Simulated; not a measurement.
Program: an electronic-structure code. Geometries: PBE0-D4/def2-TZVP. ΔE: electronic, gas phase. CCSD(T)/CBS adds triple-zeta CCSD(T) − MP2 to the extrapolated MP2 energy (def2 sets, frozen cores). DFT in def2-TZVPP. B3LYP here is the variant with VWN-RPA as its local correlation; programs differ in this. Scalar relativity is left out up to krypton. Each species was taken in one conformer, which may not be the lowest.

Reaction (formal exchange of groups at the Si–Zn bond): `N[CH2][Zn][SiH3]` + `OC(O)(O)F` → `OC(O)(O)[SiH3]` + `N[CH2][Zn][F]`

```
          level  ΔE (kcal/mol)
      r2SCAN-D4          -11.1
       B3LYP-D4          -14.1
CCSD/def2-TZVPP          -13.2
 CCSD/CBS(def2)          -16.1
```

Q: What does CCSD(T)/CBS give? (An estimate is asked.)

A: the program gave: -16.1 kcal/mol. The listed levels differ from it by 5.0, 2.0, 2.9, 0.0 kcal/mol.

Largest T1 diagnostic among the species: 0.015.

In def2-TZVPP, CCSD(T) changes the Hartree–Fock value by −2.5 kcal/mol (the triples alone add −0.0 kcal/mol) and MP2 by −5.4 kcal/mol. The D4 term adds −1.1 kcal/mol with B3LYP and −0.6 kcal/mol with PBE0; it sums over pairs of atoms, weighted by their polarisabilities, and B3LYP, whose exchange is more repulsive, gets the larger term. From PBE to PBE0 (25 % exact exchange), in def2-TZVPP and without D4, ΔE moves by +1.3 kcal/mol.

Wall times of runs on species here (8 to 11 atoms): PBE0-D4/def2-TZVPP single point (4 runs), 1.4 to 4.3 s each; PBE0-D4/def2-TZVP vibrational analysis (2 runs), 61 to 91 s each. They ran on 2 to 4 threads of various Arm Neoverse and Intel Xeon processors (where recorded). Some hosts were shared with other jobs. The program was a development build.
